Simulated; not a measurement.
Results of a calculation; reference values are marked as such.
The hassium ion Hs3+, configuration [Rn] 5f14 6d4 7s1 (the NIST ground configuration). Level of theory: Dirac Kohn-Sham, PBE, spin-unpolarised, spherical densities, point nucleus; open shells are shared between the two j in proportion to 2j + 1 (a radial shooting solver on a logarithmic mesh with Libxc functionals).

Unscreened Slater integrals over Kohn-Sham orbitals (cm^-1). Large and small components are both included. Empty in this configuration: 7p1/2.

F0(6d5/2,6d5/2): 106900
F2(6d5/2,6d5/2): 57562
F4(6d5/2,6d5/2): 38705
F0(6d5/2,7s1/2): 91557
G2(6d5/2,7s1/2): 34644
F0(6d5/2,6d3/2): 109720
F2(6d5/2,6d3/2): 58893
G2(6d5/2,6d3/2): 58642
G4(6d5/2,6d3/2): 39458
F0(6d5/2,6p3/2): 121410
F2(6d5/2,6p3/2): 60683
G1(6d5/2,6p3/2): 69635
G3(6d5/2,6p3/2): 43844
F0(6d5/2,7p1/2): 82879
G3(6d5/2,7p1/2): 20740
F0(7s1/2,7s1/2): 83111
F0(7s1/2,6d3/2): 93016
G2(7s1/2,6d3/2): 31403
F0(7s1/2,6p3/2): 98689
G1(7s1/2,6p3/2): 15499
F0(7s1/2,7p1/2): 77009
G1(7s1/2,7p1/2): 51960
F0(6d3/2,6d3/2): 112840
F2(6d3/2,6d3/2): 60709
F0(6d3/2,6p3/2): 126010
F2(6d3/2,6p3/2): 64765
G1(6d3/2,6p3/2): 77658
G3(6d3/2,6p3/2): 48779
F0(6d3/2,7p1/2): 83896
G1(6d3/2,7p1/2): 24833
F0(6p3/2,6p3/2): 146890
F2(6p3/2,6p3/2): 80677
F0(6p3/2,7p1/2): 87837
G2(6p3/2,7p1/2): 8225.9
F0(7p1/2,7p1/2): 72387

The calculation behind this needed 0.25 s on one thread (processor not recorded).
